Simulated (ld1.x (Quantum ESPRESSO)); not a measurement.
**Building the ultrasoft potential for Tm (PW91, scalar-relativistic).**

ld1.x (Quantum ESPRESSO) 7.5 input, shortened:

```
&input
   title='Tm', zed=69., rel=1, dft='PW91', iswitch=3,
   config='[Xe] 4f13 5d0 6s2 6p0'
 /
 &inputp
   pseudotype=3, tm=.true., lloc=-2, rcloc=1.05,
   nlcc=.true., new_core_ps=.true., rcore=0.50,
   which_augfun='PSQ', rmatch_augfun=0.45
 /
8
6S  1  0   2.00   0.00  2.15  2.60  0.0
6S  1  0   0.00   0.60  2.15  2.60  0.0
6P  2  1   0.00   0.00  2.75  3.50  0.0
6P  2  1   0.00   0.25  2.75  3.50  0.0
5D  3  2   0.00   0.00  1.65  2.20  0.0
5D  3  2   0.00   2.00  1.65  2.20  0.0
4F  4  3  13.00   0.00  0.55  0.60  0.0
4F  4  3   0.00   0.20  0.55  0.60  0.0
 &test
   configts(1)='4f13 5d0 6s2 6p0'
 /
```

All-electron outer shells of the reference configuration (PW91, scalar-relativistic, ld1.x):

| shell | level (eV) | outermost node (bohr) | outermost maximum (bohr) |
| --- | --- | --- | --- |
| 5s | -53.43 | 0.59 | 1.10 |
| 5p | -26.95 | 0.63 | 1.26 |
| 6s | -3.91 | 1.49 | 3.33 |
| 4f | -3.15 | – | 0.50 |
| 6p | -1.15 | 1.84 | 4.67 |
| 5d | -0.84 | 0.72 | 2.12 |

(1) Does the generator finish with these settings?

Results:

(1) No. ld1.x (Quantum ESPRESSO) 7.5 stopped with "find_q: too many iterations": no Bessel wave vectors were found that match the logarithmic derivative at the chosen radius.

Timing: the calculation behind this lasted 0.76 s of wall time on one thread (processor not recorded).
